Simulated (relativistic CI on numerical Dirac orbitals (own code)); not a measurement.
Sensitivity of the levels of Rg LIX to α and to the nuclear radius

These numbers are calculated, not measured: Dirac-Coulomb-Breit CI, KLI orbitals optimised for each configuration, derivatives by finite differences, unscaled Slater integrals, QED left out (own radial code, finite nucleus).

Configurations in the expansion (outside the closed core [Kr] 4d10): 4f7.

With x = (α/α₀)² − 1 an excitation energy changes as ω = ω₀ + qx; K = 2q/ω₀ is the relative enhancement. Terms are leading LS components, so labels can repeat. The field-shift factor is F = δν/δ⟨r²⟩ for the transition from the lowest level.

Lowest level 4f7 4D°_7/2.

```
       Level  ω₀ (cm⁻¹)  q (cm⁻¹)  F (GHz/fm²)
 4f7 6P°_7/2     244748    297800          103
 4f7 4H°_9/2     306967    283000          104
 4f7 4F°_5/2     309555    290100          106
4f7 4K°_17/2     320030    271800          103
4f7 2H°_11/2     348179    284000          108
 4f7 2F°_7/2     351233    293100          110
4f7 2I°_13/2     354877    279400          107
 4f7 2G°_9/2     372256    285300          109
 4f7 4S°_3/2     372840    308900          116
4f7 4I°_15/2     384006    285000          111
4f7 4H°_11/2     409834    290500          114
 4f7 4D°_5/2     417920    300900          117
4f7 4H°_13/2     428551    287000          114
 4f7 2G°_7/2     441886    296400          117
 4f7 4D°_3/2     459824    315100          124
 4f7 2H°_9/2     483321    301500          122
 4f7 4D°_1/2     483366    314000          125
 4f7 8S°_7/2     531014    574700          204
 4f7 2F°_5/2     557144    348300          140
 4f7 6D°_9/2     582543    575800          208
4f7 6I°_17/2     592772    567000          208
 4f7 6P°_5/2     604487    577200          210
4f7 6I°_11/2     606611    575200          210
```

At this charge energies of transitions that change n are usually good to better than 1 %, and those within a shell (Δn = 0) to a few per cent.

**Question.** Which transition from the lowest level has the largest |K|?

**Answer.** 4f7 6P°_7/2 at 244748 cm⁻¹, K = 2.43.
